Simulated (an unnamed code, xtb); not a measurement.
**Isomers of CHAlOS in order of energy**

5 gas-phase structures of CHAlOS, found in a search over its isomers (lower ones may exist). Each was relaxed with GFN2-xTB:

A. `[Al][O]C=S`, a singlet
B. a singlet given by its coordinates
C. a singlet given by its coordinates
D. `S=[C]1[O][AlH]1`, a singlet
E. `[Al][O]C=S`, a triplet

C (Å):

```yaml
atoms:
  - { symbol: C, position_ang: [0.9336, 0.2944, -2.5631] }
  - { symbol: Al, position_ang: [1.0807, -1.4852, -1.5997] }
  - { symbol: O, position_ang: [0.6218, 1.3000, -3.0044] }
  - { symbol: S, position_ang: [-0.8541, -0.8478, -1.1350] }
  - { symbol: H, position_ang: [2.3579, -2.3295, -1.6599] }
```

Close contacts (Å): C1–Al2 2.03, C1–O3 1.14, Al2–S4 2.09, Al2–H5 1.53.

B (Å):

| atom | x (Å) | y (Å) | z (Å) |
| --- | --- | --- | --- |
| C | 1.2019 | -0.1831 | -1.0225 |
| Al | -0.7938 | 0.6145 | -0.1903 |
| O | 0.9583 | 0.6988 | -0.1082 |
| S | -0.3205 | -0.8712 | -1.7312 |
| H | -1.7674 | 1.4154 | 0.6467 |

Close contacts (Å): C1–O3 1.29, C1–S4 1.81, Al2–O3 1.76, Al2–S4 2.19, Al2–H5 1.51.

Problem. Make a reasoned guess at their ranking by r2SCAN-D4/def2-SVP//GFN2-xTB single-point energy.

Solution. Calculated order at r2SCAN-D4/def2-SVP//GFN2-xTB: A (0.0), C (1.9), B (28.1), D (35.7), E (53.8) kcal/mol.

Energies above the lowest of each column, in kcal/mol (a dash: not run or not comparable):

```json
{"structure": "A", "GFN2-xTB": "0.0", "HF/STO-3G": "0.0", "r2SCAN-D4/def2-SVP//GFN2-xTB": "0.0"}
{"structure": "C", "GFN2-xTB": "15.1", "HF/STO-3G": "26.8", "r2SCAN-D4/def2-SVP//GFN2-xTB": "1.9"}
{"structure": "B", "GFN2-xTB": "11.9", "HF/STO-3G": "2.5", "r2SCAN-D4/def2-SVP//GFN2-xTB": "28.1"}
{"structure": "D", "GFN2-xTB": "29.4", "HF/STO-3G": "52.9", "r2SCAN-D4/def2-SVP//GFN2-xTB": "35.7"}
{"structure": "E", "GFN2-xTB": "–", "HF/STO-3G": "23.0", "r2SCAN-D4/def2-SVP//GFN2-xTB": "53.8"}
```

Every level run on A puts it lowest or level with the lowest. Some further structures that were screened fall inside this span and aren't listed. Flexible structures stand in one conformer each, not always the lowest. Frequencies (r2SCAN-D4/def2-SVP) were run for C alone. GFN2-xTB has no spin polarisation and isn't compared across spin states. Open shells are spin-unrestricted.

Over these structures GFN2-xTB departs from r2SCAN-D4/def2-SVP//GFN2-xTB by 8.9 kcal/mol on average once a common shift is removed. The r2SCAN-D4/def2-SVP//GFN2-xTB energy: about 2 s on a shared host (unnamed code, xtb 6.7.1).

Hardware for the timed runs behind this: one thread of Arm Neoverse V1. The machines were shared with other jobs. The unnamed code was a development build.
